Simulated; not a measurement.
Th4+, configuration [Rn] (the NIST ground configuration). Method: Dirac Kohn-Sham, exchange-only B88, spin-unpolarised, spherical densities, finite nucleus; Fermi nuclear charge, rms radius 5.7848 fm; computed with a radial shooting solver on a logarithmic mesh with Libxc functionals.

Unscreened Slater integrals over Kohn-Sham orbitals (hartree). Large and small components are both included.

F0(6p3/2,6p3/2): 0.48018
F2(6p3/2,6p3/2): 0.26467
F0(6p3/2,6p1/2): 0.50428
G2(6p3/2,6p1/2): 0.26459
F0(6p3/2,6s1/2): 0.52385
G1(6p3/2,6s1/2): 0.31727
F0(6p3/2,5d5/2): 0.58250
F2(6p3/2,5d5/2): 0.19717
G1(6p3/2,5d5/2): 0.058714
G3(6p3/2,5d5/2): 0.056572
F0(6p1/2,6p1/2): 0.53456
F0(6p1/2,6s1/2): 0.55976
G1(6p1/2,6s1/2): 0.38536
F0(6p1/2,5d5/2): 0.63782
G3(6p1/2,5d5/2): 0.084539
F0(6s1/2,6s1/2): 0.59030
F0(6s1/2,5d5/2): 0.69027
G2(6s1/2,5d5/2): 0.12922
F0(5d5/2,5d5/2): 0.95520
F2(5d5/2,5d5/2): 0.50667
F4(5d5/2,5d5/2): 0.34458

Run time: the calculation behind this took 0.16 s (wall time) on one thread (processor not recorded).
